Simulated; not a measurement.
Species: the cobalt ion Co6+. Configuration: [Ar] 3d3.

Method: Dirac Kohn-Sham, PBE, spin-unpolarised, spherical densities, point nucleus; open shells fill j = l - 1/2 first; computed with a radial shooting solver on a logarithmic mesh with Libxc functionals.

Energy parts (hartree):
total: -1382.32560
kinetic: 1403.55832
electron-nucleus: -3224.40536
Hartree: 494.31689
exchange-correlation: -55.79546

Orbitals (lengths in bohr, moments of r in powers of bohr; <r^-3> diverges for s and p1/2):
| orbital | occ. | eigenvalue (hartree) | <r^-3> | <r^4> | <r^2> |
|---|---|---|---|---|---|
| 1s1/2 | 2 | -283.3096 | - | 0.00004641 | 0.004248 |
| 2s1/2 | 2 | -37.46397 | - | 0.01030 | 0.07688 |
| 2p1/2 | 2 | -33.07984 | - | 0.007568 | 0.06101 |
| 2p3/2 | 4 | -32.53559 | 534.7 | 0.007927 | 0.06260 |
| 3s1/2 | 2 | -7.80975 | - | 0.6138 | 0.6277 |
| 3p1/2 | 2 | -6.46936 | - | 0.7259 | 0.6651 |
| 3p3/2 | 4 | -6.39128 | 77.28 | 0.7532 | 0.6779 |
| 3d3/2 | 3 | -4.20462 | 8.912 | 1.085 | 0.7477 |
| 3d5/2 | 0 | -4.19370 | 8.764 | 1.096 | 0.7517 |
| 4s1/2 | 0 | -2.74119 | - | 17.35 | 3.495 |
| 4p1/2 | 0 | -2.35404 | - | 23.50 | 4.042 |
| 4p3/2 | 0 | -2.33840 | 15.54 | 24.08 | 4.093 |

The highest occupied level is 3d3/2 at -114.41 eV. The density falls to 0.001 e/bohr^3 at r = 2.16 bohr. Summed over all electrons, <r^2> = 8.075 bohr^2, which gives a Langevin (diamagnetic) susceptibility term of -6.4 x 10^-6 cm^3/mol.

The calculation behind this took 0.11 s of wall time on one thread (processor not recorded).
